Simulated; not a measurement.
Calculation: frozen-core CCSD(T)/cc-pVTZ // PBE0-D4/def2-TZVP. The geometry is that of the parent before the electron was removed.

Input:
```yaml
crystal:
  periodic: [false, false, false]
  atoms:
    - { symbol: C, position_ang: [1.877703, -0.096498, 0.368017] }
    - { symbol: B, position_ang: [0.45327, 0.276943, -0.147723] }
    - { symbol: O, position_ang: [-0.610891, -0.446125, 0.253598] }
    - { symbol: C, position_ang: [-1.923391, -0.157592, -0.176263] }
    - { symbol: H, position_ang: [1.883974, -0.959224, 1.03651] }
    - { symbol: H, position_ang: [2.544685, -0.301008, -0.476898] }
    - { symbol: H, position_ang: [2.324704, 0.756358, 0.891163] }
    - { symbol: H, position_ang: [0.267079, 1.202056, -0.902077] }
    - { symbol: H, position_ang: [-2.33121, -1.032497, -0.687165] }
    - { symbol: H, position_ang: [-2.544741, 0.057575, 0.695782] }
    - { symbol: H, position_ang: [-1.941179, 0.700012, -0.854941] }
basis:
  gaussian: { orbitals: cc-pVTZ }
correlation:
  method: ccsd_t
total_charge: 1
magnetization:
  spin_polarized: true
  initial_magnetization: 1
```

Output:

```
Functional definition: HF
1234 factors; integrals over basis functions are off by at most 8.7e-4 eV
mean field evaluation 1: about -4866.8408 eV, gradient 3.7e1 eV
mean field evaluation 2: about -4866.8418 eV, gradient 3.7e1 eV
mean field evaluation 4: about -4872.8002 eV, gradient 4.7e0 eV
mean field evaluation 8: about -4872.9732 eV, gradient 3.0e-1 eV
mean field evaluation 16: about -4872.9860 eV, gradient 1.2e-6 eV
mean field evaluation 32: about -4873.1807 eV, gradient 1.9e0 eV
mean field evaluation 64: about -4873.2995 eV, gradient 8.3e-2 eV
mean field evaluation 96: about -4871.8848 eV, gradient 1.4e1 eV
mean field evaluation 128: about -4870.5711 eV, gradient 4.1e0 eV
mean field evaluation 160: about -4868.1416 eV, gradient 1.4e1 eV
mean field evaluation 192: about -4873.1690 eV, gradient 7.9e-2 eV
mean field evaluation 224: about -4870.1814 eV, gradient 2.4e0 eV
mean field -4873.30221748 eV, -179.0905532494 hartree, gradient 2.8e-6 eV, S^2 0.761542; 13 other end points of the search recorded, 0 dependent functions left out
determinant -4873.30221748 eV, -179.0905532494 hartree, with singles and doubles -4892.22522962 eV, -179.7859611193 hartree
determinant -4873.16932199 eV, -179.0856694304 hartree, with singles and doubles -4892.53035167 eV, -179.7971741478 hartree
determinant -4872.98604338 eV, -179.0789340655 hartree, with singles and doubles -4892.65379232 eV, -179.8017105078 hartree
determinant -4871.12700791 eV, -179.0106157723 hartree, with singles and doubles -4891.11597330 eV, -179.7451967014 hartree
determinant -4873.30221748 eV, -179.0905532494 hartree, with singles and doubles -4892.00365798 eV, -179.7778185117 hartree
determinant -4873.16932199 eV, -179.0856694304 hartree, with singles and doubles -4892.43703938 eV, -179.7937449843 hartree
determinant -4872.98604338 eV, -179.0789340655 hartree, with singles and doubles -4892.46338243 eV, -179.7947130735 hartree
mean field evaluation 256: about -4872.9860 eV, gradient 1.2e-6 eV
4 core orbitals not correlated
reference -4872.98604338 eV, -179.0789340655 hartree; 12, 11 occupied and 202, 203 virtual orbitals, 1234 factors
second order -18.32620803 eV of doubles, -0.00000000 eV of singles
cycle   1  -19.47733807 eV  change    9.8e-7 eV  update   3.9e-6
perturbative correction -0.81774769 eV, -0.0300516733 hartree
Total energy: -4893.28112914 eV, -179.8247647108 hartree
```

Cost: about 2.1 core-hours (a rough figure).
